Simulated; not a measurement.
A barrier at the coupled-cluster level

Start structure (C$_{2}$H$_{8}$OSi, closed shell), relaxed at PBE0-D4/def2-TZVP:

Si1  (-0.467, 0.507, 0.106)
O2  (0.710, -0.641, 0.037)
C3  (1.645, -0.828, 1.071)
H4  (-1.326, 0.278, 1.306)
H5  (0.153, 1.857, 0.258)
C6  (-1.453, 0.390, -1.461)
H7  (2.246, 0.073, 1.239)
H8  (1.154, -1.097, 2.014)
H9  (2.315, -1.642, 0.788)
H10  (-1.907, -0.598, -1.560)
H11  (-2.252, 1.136, -1.465)
H12  (-0.817, 0.565, -2.332)
(Å)

The step: C₂H₈OSi (CO[SiH2]C) → CH₄Si ([CH3][SiH]) + CH₄O ([CH3][OH]) (still joined by a long Si–O bond); bonds formed: O2–H4; bonds broken: Si1–H4; bonds weakened to dative contacts: Si1–O2. Basis: def2-TZVPP and def2-QZVPP; cores frozen in the correlated methods. Extrapolation: Hartree–Fock as exp(−7.88 √X), correlation as X^−2.97. Energies below are by CCSD(T) at an estimated basis limit (MP2 extrapolated from triple and quadruple zeta, plus CCSD(T) − MP2 in triple zeta).

Q: What are the electronic barrier and the energy of the step, from the start structure to the end structure? (To be estimated.)

A: The calculation gives: Barrier 3.494 eV; step energy 2.645 eV (uphill); reverse barrier, their difference, 0.849 eV. Barrier and step energy count from the start structure, the reverse barrier from the end structure.

The saddle point: One imaginary mode of 1465i cm⁻¹.
| pair | start (Å) | saddle (Å) | end (Å) |
| --- | --- | --- | --- |
| O2–H4 | 2.57 | 1.24 | 0.96 |
| Si1–O2 | 1.65 | 1.89 | 2.02 |
| Si1–H4 | 1.49 | 1.64 | 2.47 |

Zero-point energy (harmonic, PBE0-D4): ZPE is 2.611 eV at the start and 2.517 eV at the saddle, so the barrier goes from 3.494 to 3.400 eV.

First-order rate constant out of the start structure at 298 K by transition-state theory, with harmonic vibrational free energies alone and no tunnelling: ΔA‡ = 3.412 eV, so k = (kB T/h) exp(−ΔA‡/kB T) ≈ 10^-45 s⁻¹ (an order of magnitude at best: rotation, the number of equivalent paths and anharmonicity are left out).

No T1 diagnostic of these runs exceeds 0.014. The restricted Hartree–Fock reference is unstable towards an unrestricted one at one or more of these structures.

Losses and insertions of silylenes and their heavier kin drive the gas-phase chemistry of silicon and germanium vapour deposition.

Labels in which every atom is bracketed show which atoms are joined, not bond orders.

For scale, one of the runs: CCSD(T)/def2-TZVPP, 247 basis functions, launched by `dft run in.yaml --threads 4 --pin off --events-out ev --progress --plain --max-ram 9574MiB`. Time: 110 s of wall clock on 4 CPU threads of an Arm Neoverse V1; the host was shared. Peak host memory: 5.1 GiB.
